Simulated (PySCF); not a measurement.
Geometry:
| atom | x (Å) | y (Å) | z (Å) |
| --- | --- | --- | --- |
| Cu1 | -0.352 | 0.675 | -1.044 |
| S2 | -0.315 | 0.589 | 1.205 |
| C3 | 1.425 | 0.259 | 1.568 |
| C4 | -1.041 | -1.028 | 1.560 |
| H5 | 1.804 | -0.570 | 0.954 |
| H6 | 1.549 | 0.036 | 2.637 |
| H7 | 1.981 | 1.173 | 1.321 |
| H8 | -0.582 | -1.810 | 0.939 |
| H9 | -0.926 | -1.265 | 2.627 |
| H10 | -2.109 | -0.957 | 1.317 |
| C11 | -0.360 | 0.706 | -2.956 |
| H12 | -1.390 | 0.732 | -3.353 |
| H13 | 0.135 | -0.181 | -3.387 |
| H14 | 0.163 | 1.597 | -3.347 |

[PySCF: geometry from PBE0-D3(BJ)/def2-SVP; σ from GIAO-B3LYP/pcSseg-1 (pcSseg-2 on Cu); a single conformation; one averaged value for each set of equivalent atoms; no solvent; no relativistic terms]

δ = σ(ref) − σ, references computed at the same level: ¹³C, ¹H vs TMS; CS2 for ³³S.

```json
{"atoms": "S2", "nucleus": "³³S", "count": "1", "δ (ppm)": "?"}
{"atoms": "C11", "nucleus": "¹³C", "count": "1", "δ (ppm)": "-18.2"}
{"atoms": "H12/H13/H14", "nucleus": "¹H", "count": "3", "δ (ppm)": "-0.70"}
{"atoms": "H5/H6/H7/H8/H9/H10", "nucleus": "¹H", "count": "6", "δ (ppm)": "2.14"}
{"atoms": "C3/C4", "nucleus": "¹³C", "count": "2", "δ (ppm)": "?"}
```

Estimate the values marked ?.

Answers


- C3/C4: 23.5 ppm, carbon bonded to S, 3 H
- S2: -75 ppm, sulfur bonded to 2 C, Cu

Shifts are as computed, not scaled to solution data. Of 1309 compounds with measured shifts, 239 miss one by over three times the rms of a fit or turn the order of signals round; such compounds aren't used in these exercises.

Run time: the B3LYP/pcSseg-1 Cu:pcSseg-2 NMR shielding run behind this (14 atoms in its input) took 23 s of wall time on one thread of Arm Neoverse V2, with a peak memory of 1.1 GiB. The host was shared with other jobs, which can slow a run.
